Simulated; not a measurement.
B(Cl)3(NH3) (BCl3H3N), SMILES ClB(Cl)Cl.N (of its parts, which are bonded in the computed structure), neutral, multiplicity 1.

Geometry optimised at PBE0-D3(BJ)/def2-SVP. The structure was generated by enumeration; whether it is a known compound was not checked.

Two levels are set side by side: PBE/def2-SVPD and PBE0/def2-SVPD. Energy differences of separate SCF runs at the same geometry; the states with an electron removed or added have multiplicity 2 and 2. Differences are taken from unrounded values.

| quantity | PBE0 | PBE | PBE minus PBE0 |
|---|---|---|---|
| vertical ionisation energy (eV) | 10.23 | 9.73 | -0.50 |
| vertical singlet–triplet gap (eV) | 6.82 | 6.16 | -0.66 |
